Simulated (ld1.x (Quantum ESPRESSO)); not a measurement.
# Pseudopotential generation for manganese: TM, PBE, fully relativistic.

manganese (Mn), norm-conserving Troullier–Martins (Kleinman–Bylander form), made with ld1.x (Quantum ESPRESSO) 7.5 (PBE, fully relativistic). Core [Ne] 3s2, reference 3p6 3d5 4s2 4p0. Waves: 4s (bound): rc 1.00 bohr; 3p (bound): rc 0.30 bohr; 3d (bound): rc 2.05 bohr; 4f channel at 0.05 Ry: rc 2.10 bohr. Local part: all-electron potential smoothed inside 1.90 bohr (lloc = -1). Core correction: Bessel-smoothed model core inside 0.30 bohr.

Open shells are filled in proportion to 2j + 1 (rel_dist='average').

Q: Does this generation succeed?

A: No. ld1.x (Quantum ESPRESSO) 7.5 stopped with "run_pseudo: Errors in PS-KS equation": the pseudo-atom solver did not find the valence states with the expected number of nodes, which is the usual sign of a ghost state. The 4s radius of 1.00 bohr lies inside the outermost node of the all-electron wave at 1.05 bohr; The 3p radius of 0.30 bohr lies inside the outermost node of the all-electron wave at 0.31 bohr. Before that it printed "Warning: n=2, l=1 expected 0 nodes, found 3".

The run behind this lasted 7.8 s of wall time on one thread (processor not recorded).
